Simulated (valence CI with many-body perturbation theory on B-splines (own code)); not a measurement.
# E1 line list for Fm XCV

Method: configuration interaction combined with many-body perturbation theory (CI+MBPT): four valence electrons over a frozen Dirac-Fock core [He], radial functions for each j: 11 s, 11 p, 10 d, 8 f, 5 g, 2 h, with the one-electron correlation potential Σ1, the two-electron term Σ2, the three-electron term Σ3, Breit, model QED; selected CI, second order for the rest, scaled by the run's own slope (own B-spline code, finite nucleus).

No measured spectrum was set against this ion. As an estimate, large intervals hold to a few tenths of a per cent, small ones and those within an open d or f shell to about a per cent. Among the levels kept, up to 1000 cm⁻¹ of a level comes from second order outside the variational space, and about a tenth of that is noise between levels of different J, which matters for small intervals.

Lines 201 to 250 of 583 in falling wavelength, among levels below 2391.4 Ry, chosen from the strongest by gf and those to the six lowest levels. Wavelengths and rates use the calculated energies. Electric multipoles are in the length gauge with retardation, E1 and E2 with the static RPA response of the core. Weak lines are less certain than strong ones. Lines between different terms over intervals too small for the method are left out, as are lines whose strength nearly cancels. The highest levels of a list are the least certain.

Levels are named by their leading jj configuration (3d3/2^4 stands for four electrons in 3d with j = 3/2), which in mixed levels can hold well under half, so a name can repeat and another be missing. Letters in brackets count levels of one name in rising energy.

| λ vac (nm) | Upper | Lower | A (s⁻¹) | S (a.u.) with core polarisation | S without |
| --- | --- | --- | --- | --- | --- |
| 0.2053 | (2s 2p1/2^2 4f5/2) J=2 | (2s 2p1/2^2 3d5/2) J=2 | 6.14e+13 | 1.31e-03 | 1.31e-03 |
| 0.2048 | (2s^2 2p1/2 4f5/2) J=2 | (2s^2 2p1/2 3d5/2) J=2 | 5.78e+13 | 1.22e-03 | 1.22e-03 |
| 0.2048 | (2s^2 2p1/2 4f5/2) J=3 | (2s^2 2p1/2 3d5/2) J=3 | 6.58e+13 | 1.95e-03 | 1.95e-03 |
| 0.2047 | (2s 2p1/2^2 4f5/2) J=3 | (2s 2p1/2^2 3d5/2) J=3 | 6.81e+13 | 2.02e-03 | 2.02e-03 |
| 0.2026 | (2s 2p1/2^2 4f7/2) J=3 | (2s 2p1/2^2 3d5/2) J=2 | 1.05e+15 | 3.01e-02 | 3.01e-02 |
| 0.2025 | (2s 2p1/2 2p3/2 3d3/2) J=3 [a] | (2s^2 2p1/2 3d5/2) J=2 | 4.36e+13 | 1.25e-03 | 1.25e-03 |
| 0.2021 | (2s^2 2p1/2 4f7/2) J=3 | (2s^2 2p1/2 3d5/2) J=2 | 8.57e+14 | 2.44e-02 | 2.44e-02 |
| 0.2020 | (2s^2 2p1/2 4f7/2) J=4 | (2s^2 2p1/2 3d5/2) J=3 | 1.04e+15 | 3.81e-02 | 3.81e-02 |
| 0.2020 | (2s^2 2p1/2 4f7/2) J=3 | (2s^2 2p1/2 3d5/2) J=3 | 4.95e+13 | 1.41e-03 | 1.41e-03 |
| 0.2019 | (2s 2p1/2^2 4f7/2) J=4 | (2s 2p1/2^2 3d5/2) J=3 | 1.09e+15 | 3.98e-02 | 3.98e-02 |
| 0.2019 | (2s 2p1/2^2 4f7/2) J=3 | (2s 2p1/2^2 3d5/2) J=3 | 5.71e+13 | 1.62e-03 | 1.62e-03 |
| 0.2012 | (2s 2p1/2 2p3/2 3d3/2) J=4 | (2s^2 2p1/2 3d5/2) J=3 | 3.13e+13 | 1.13e-03 | 1.13e-03 |
| 0.2005 | (2s^2 2p1/2 4f7/2) J=3 | (2s 2p1/2^2 3p3/2) J=2 | 1.08e+14 | 3.00e-03 | 3.00e-03 |
| 0.1948 | (2s 2p1/2^2 4d3/2) J=1 | (2s 2p1/2^2 3p3/2) J=1 | 8.51e+13 | 9.31e-04 | 9.31e-04 |
| 0.1943 | (2s^2 2p1/2 4d3/2) J=2 | (2s^2 2p1/2 3p3/2) J=2 | 8.98e+13 | 1.63e-03 | 1.63e-03 |
| 0.1943 | (2s 2p1/2^2 4d3/2) J=2 | (2s 2p1/2^2 3p3/2) J=2 | 8.33e+13 | 1.51e-03 | 1.51e-03 |
| 0.1940 | (2s^2 2p1/2 4d3/2) J=1 | (2s^2 2p1/2 3p3/2) J=1 | 8.29e+13 | 8.97e-04 | 8.97e-04 |
| 0.1921 | (2s^2 2p1/2 4f5/2) J=2 | (2s^2 2p1/2 3d3/2) J=1 | 8.86e+14 | 1.55e-02 | 1.55e-02 |
| 0.1917 | (2s 2p1/2^2 4f5/2) J=3 | (2s 2p1/2^2 3d3/2) J=2 | 1.02e+15 | 2.47e-02 | 2.47e-02 |
| 0.1916 | (2s 2p1/2^2 4f5/2) J=2 | (2s 2p1/2^2 3d3/2) J=2 | 1.28e+14 | 2.22e-03 | 2.22e-03 |
| 0.1915 | (2s 2p1/2^2 4f5/2) J=2 | (2s 2p1/2^2 3d3/2) J=1 | 9.78e+14 | 1.70e-02 | 1.70e-02 |
| 0.1913 | (2s^2 2p1/2 4f5/2) J=3 | (2s^2 2p1/2 3d3/2) J=2 | 9.70e+14 | 2.35e-02 | 2.35e-02 |
| 0.1912 | (2s^2 2p1/2 4f5/2) J=2 | (2s^2 2p1/2 3d3/2) J=2 | 9.84e+13 | 1.70e-03 | 1.70e-03 |
| 0.1905 | (2s 2p1/2^2 4d5/2) J=3 | (2s^2 2p1/2 3d5/2) J=2 | 6.89e+13 | 1.65e-03 | 1.65e-03 |
| 0.1895 | (2s 2p1/2 2p3/2^2) J=2 [a] | (2s^2 2p1/2 2p3/2) J=2 | 1.04e+12 | 1.75e-05 | 1.75e-05 |
| 0.1893 | (2s 2p1/2^2 4d5/2) J=2 | (2s 2p1/2^2 3p3/2) J=1 | 4.95e+14 | 8.28e-03 | 8.28e-03 |
| 0.1892 | (2s 2p1/2 2p3/2 3p3/2) J=2 [a] | (2s^2 2p1/2 3p3/2) J=1 | 5.53e+13 | 9.24e-04 | 9.24e-04 |
| 0.1891 | (2s 2p1/2 2p3/2^2) J=2 [a] | (2s^2 2p1/2 2p3/2) J=1 | 7.55e+13 | 1.26e-03 | 1.26e-03 |
| 0.1891 | (2s 2p1/2^2 4d5/2) J=3 | (2s 2p1/2^2 3p3/2) J=2 | 4.91e+14 | 1.15e-02 | 1.15e-02 |
| 0.1890 | (2s^2 2p1/2 4d5/2) J=2 | (2s^2 2p1/2 3p3/2) J=1 | 4.33e+14 | 7.21e-03 | 7.21e-03 |
| 0.1889 | (2s^2 2p1/2 4d5/2) J=2 | (2s^2 2p1/2 3p3/2) J=2 | 5.61e+13 | 9.34e-04 | 9.34e-04 |
| 0.1889 | (2s^2 2p1/2 4d5/2) J=3 | (2s^2 2p1/2 3p3/2) J=2 | 5.59e+14 | 1.30e-02 | 1.30e-02 |
| 0.1888 | (2s 2p1/2^2 4d5/2) J=2 | (2s 2p1/2^2 3p3/2) J=2 | 4.71e+13 | 7.82e-04 | 7.82e-04 |
| 0.1882 | (2s 2p1/2 2p3/2^2) J=3 | (2s^2 2p1/2 2p3/2) J=2 | 7.34e+13 | 1.69e-03 | 1.69e-03 |
| 0.1877 | (2s 2p1/2 2p3/2 3p3/2) J=1 [b] | (2s^2 2p1/2 3p3/2) J=2 | 3.57e+13 | 3.49e-04 | 3.50e-04 |
| 0.1865 | (2p1/2^2 2p3/2^2) J=2 | (2s 2p1/2^2 2p3/2) J=1 | 2.23e+14 | 3.58e-03 | 3.58e-03 |
| 0.1864 | (2s 2p3/2^3) J=2 | (2s^2 2p3/2^2) J=2 | 2.31e+14 | 3.69e-03 | 3.69e-03 |
| 0.1863 | (2p1/2 2p3/2^3) J=1 | (2s 2p1/2 2p3/2^2) J=1 [b] | 7.85e+13 | 7.51e-04 | 7.52e-04 |
| 0.1861 | (2p1/2 2p3/2^3) J=1 | (2s 2p1/2 2p3/2^2) J=2 [b] | 6.37e+13 | 6.07e-04 | 6.08e-04 |
| 0.1860 | (2p1/2 2p3/2^3) J=1 | (2s 2p1/2 2p3/2^2) J=1 [a] | 3.44e+14 | 3.28e-03 | 3.29e-03 |
| 0.1859 | (2p1/2 2p3/2^3) J=2 | (2s 2p1/2 2p3/2^2) J=1 [b] | 9.02e+13 | 1.43e-03 | 1.43e-03 |
| 0.1857 | (2p1/2 2p3/2^3) J=2 | (2s 2p1/2 2p3/2^2) J=2 [b] | 4.24e+14 | 6.70e-03 | 6.71e-03 |
| 0.1856 | (2p1/2^2 2p3/2 3s) J=1 | (2s 2p1/2^2 3s) J=0 | 1.62e+14 | 1.53e-03 | 1.54e-03 |
| 0.1856 | (2p1/2 2p3/2^3) J=2 | (2s 2p1/2 2p3/2^2) J=1 [a] | 6.54e+13 | 1.03e-03 | 1.03e-03 |
| 0.1854 | (2s 2p3/2^3) J=1 | (2s^2 2p3/2^2) J=0 | 1.52e+14 | 1.43e-03 | 1.43e-03 |
| 0.1853 | (2s 2p1/2 2p3/2 3p3/2) J=3 [c] | (2s^2 2p1/2 3p3/2) J=2 | 2.87e+14 | 6.31e-03 | 6.31e-03 |
| 0.1853 | (2p1/2^2 2p3/2 3p3/2) J=2 | (2s^2 2p1/2 3d5/2) J=2 | 2.77e+13 | 4.35e-04 | 4.35e-04 |
| 0.1853 | (2s 2p1/2 2p3/2 3d3/2) J=1 [c] | (2s^2 2p1/2 3d3/2) J=1 | 5.25e+13 | 4.95e-04 | 4.95e-04 |
| 0.1853 | (2p1/2^2 2p3/2 3p3/2) J=1 | (2s 2p1/2^2 3p3/2) J=1 | 1.66e+14 | 1.57e-03 | 1.57e-03 |
| 0.1853 | (2s 2p1/2 2p3/2 3p3/2) J=2 [c] | (2s^2 2p1/2 3p3/2) J=1 | 2.85e+14 | 4.48e-03 | 4.48e-03 |

Run time: the run behind this took 94 s on one thread of AMD EPYC 7R43 (Zen 3). The host was shared, so the time is rough.
